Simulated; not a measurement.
The cluster TaC8⁺ (the lowest singlet isomer of a short search). The state is a singlet with charge 1. Geometry PBE-D4/def2-SVP, basis def2-TZVP.

Cartesian coordinates in Å:
```
Ta 1.912 1.884 1.169
C 0.017 1.523 0.906
C -0.863 -1.414 -0.862
C -1.755 0.020 -0.032
C 1.431 -0.739 -0.403
C 0.470 -1.448 -0.850
C 2.051 0.281 0.218
C -1.134 0.991 0.560
C -2.129 -1.099 -0.707
```

| run | HOMO (eV) | LUMO (eV) |
| --- | --- | --- |
| A | -9.57 | -8.83 |
| B | -10.29 | -8.18 |
| C | -12.37 | -5.89 |
| D | -9.48 | -9.20 |
| E | -9.89 | -8.48 |

In the def2 sets Ta takes a core potential; there is no spin–orbit coupling. LC-ωPBE has ω = 0.4 bohr⁻¹. No other spin state of charge 1 was run. The structure comes from a short search, and lower isomers may exist.

Q: The runs used LC-ωPBE, PBE, PBE0, r2SCAN, r2SCANh. Estimate which is which.

A: A r2SCAN (0 % exact exchange); B PBE0 (25 % exact exchange); C LC-ωPBE (range-separated); D PBE (0 % exact exchange); E r2SCANh (10 % exact exchange). Exact exchange lowers occupied and raises empty levels; among semilocal functionals meta-GGAs tend to open the gap a little, and such runs are hard to tell apart. The gap grows from 0.28 eV (PBE) to 6.49 eV (LC-ωPBE). The restricted singlet is unstable towards broken spin symmetry in Hartree–Fock (as tested in another run); at r2SCAN-D4/def2-TZVP, PBE0-D4/def2-TZVP, LC-ωPBE/def2-TZVP, PBE-D4/def2-TZVP and others this wasn't settled.

Time and hardware: 5 timed runs behind this (inputs of 9 atoms) took 5.5 to 11 s of wall time each (median 8.5 s), on 4 threads of Arm Neoverse V1. Among them: PBE-D4/def2-TZVP single point, 5.5 s; r2SCAN-D4/def2-TZVP single point, 8 s; LC-wPBE/def2-TZVP single point, 8.5 s; PBE0-D4/def2-TZVP single point, 9.5 s. Each time covers all that its run computed. The hosts were shared, so the times are rough. The program was a development build.
